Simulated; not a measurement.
CH7FGeSi (`C[SiH2][GeH2][F]`). Total charge 0; spin multiplicity 1.

Cartesian coordinates in Å:
```
C 0.196 -1.591 -0.660
Si 0.553 0.245 -0.706
Ge -0.487 1.323 1.152
F -2.161 0.793 1.125
H -0.882 -1.766 -0.663
H 0.612 -2.045 0.241
H 0.631 -2.090 -1.528
H 0.029 0.867 -1.952
H 2.015 0.521 -0.630
H 0.042 0.883 2.531
H -0.548 2.861 1.091
```

Question: What are the harmonic wavenumbers in cm⁻¹ at PBE0-D4/def2-TZVP (finite differences of forces, unscaled)? (An estimate is asked.)

Answer: the program gave: 40, 99, 152, 179, 346, 379, 467, 610, 650, 668, 685, 730, 770, 852, 888, 895, 935, 1278, 1450, 1452, 2132, 2143, 2206, 2220, 3056, 3142, 3146.

Question: Is this a minimum?

Answer: Yes, all 27 modes are real.

Question: Give the ideal-gas thermochemistry at 298.15 K and 1 bar (rigid rotor, harmonic oscillator; point group C1, symmetry number 1).

Answer: Zero-point energy 188.8 kJ/mol; H(298) − E = 211.2 kJ/mol; entropy 365.3 J/(mol·K), of which translation 170.4, rotation 114.2, vibration 80.8; G(298) − E = 102.3 kJ/mol. Modes under 100 cm⁻¹ are hindered rotations or soft bends, so the harmonic entropy is rough.

Wall-clock times of runs on this molecule (11 atoms): PBE0-D4/def2-TZVP relaxation, 41 s; PBE0-D4/def2-TZVP vibrational analysis, 2.4 min. They ran on 4 threads of Arm Neoverse V2 (where recorded). Some hosts were shared with other jobs. The program was a development build.
